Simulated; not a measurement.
The structure below was handed to an optimiser as a first guess. [YH2]+, start shape: linear.

```xyz
3

Y      0.0000     0.0000     0.0000
H      0.0000     0.0000     2.1432
H      0.0000     0.0000    -2.1432
```
Charge +1, spin multiplicity 1.

Task: What does the optimisation end at, by CCSD(T)/def2-TZVP with def2 ECPs, restricted, no frozen orbitals as run?

Result: After 5 energy evaluations the energy has fallen by 3.85 kcal/mol and the intended bonds are there, in a shape that is linear. The end point (D∞h): saddle of order 2, 787i, 787i cm⁻¹. The lowest imaginary mode moves mainly H2, H3. The symmetry of the start probably held the run here.
Followed downhill from there, the structure relaxes by a further 22.9 kcal/mol and now the bonds are those of the previous point, in a shape that is bent, 107° (now against before: H–Y 1.90 against 2.00 Å; sorted bond angles differing by up to 73°). The end point (C2v): minimum.

Final geometry:
```xyz
3

Y      0.0000     0.6209     0.0000
H      0.0000    -0.5082     1.5301
H      0.0000    -0.5082    -1.5301
```

Frozen orbitals beyond the core potentials: 0. Bonds are judged by distance (1.2 times the sum of covalent radii, 1.32 for bridging hydrogen, 1.5 where pieces are held stiffly; atoms across a flat four-ring of two O, N, S or halogen bridges, and doubly bridged s-block atoms, are not joined).
